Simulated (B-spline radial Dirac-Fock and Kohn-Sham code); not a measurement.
**Bk: non-radiative channels of the N6 vacancy**

System: atomic berkelium in the configuration 1s2 2s2 2p6 3s2 3p6 3d10 4s2 4p6 4d10 4f14 5s2 5p6 5d10 5f7 6s2 6p6 6d2 7s2 (not the ground configuration).

The computed values come from an atomic code on a B-spline grid: a relativistic independent-particle model: LDA orbitals of the hole state, radiative multipoles to third order, Auger rates from the Coulomb interaction with a continuum orbital, Dirac-Fock energies. Kinetic energies are configuration averages from the vacuum level; the two-hole energies are estimated from single-hole states.

```
transition  kinetic energy (eV)  width (meV)  share (%)
   N6-O2O4                20.40         6.79        1.3
   N6-O2O5                29.87         14.0        2.7
   N6-O1O6                77.06         37.9        7.3
   N6-O1O7                78.79         7.15        1.4
   N6-O3O4                96.60         40.4        7.8
   N6-O2P1                102.7         6.19        1.2
   N6-O3O5                110.0         31.3        6.0
   N6-O2P2                129.4         3.54        0.7
   N6-O2P3                143.8         5.71        1.1
   N6-O2O6                154.8         36.6        7.1
   N6-O2O7                156.2         7.62        1.5
   N6-O4O4                213.3         4.80        0.9
   N6-O4O5                224.9         10.7        2.1
   N6-O3O6                232.7         57.1       11.0
   N6-O3O7                234.6         3.05        0.6
   N6-O4P2                323.4         3.44        0.7
   N6-O4O6                350.0         51.5        9.9
   N6-O4O7                350.9         6.64        1.3
   N6-O5O6                361.1         76.3       14.7
   N6-O6P1                431.3         6.86        1.3
   N6-O6P2                457.6         6.25        1.2
   N6-O6P3                472.0         8.83        1.7
   N6-O6O6                484.2         19.7        3.8
   N6-O6O7                485.8         32.3        6.2
```

The listed channels hold 93 % of the non-radiative rate. Summed by principal shells, of 0.519 eV in all: NOO 86.5 %, NOP 12.4 %, NOQ 0.4 %, NNP 0.3 %.
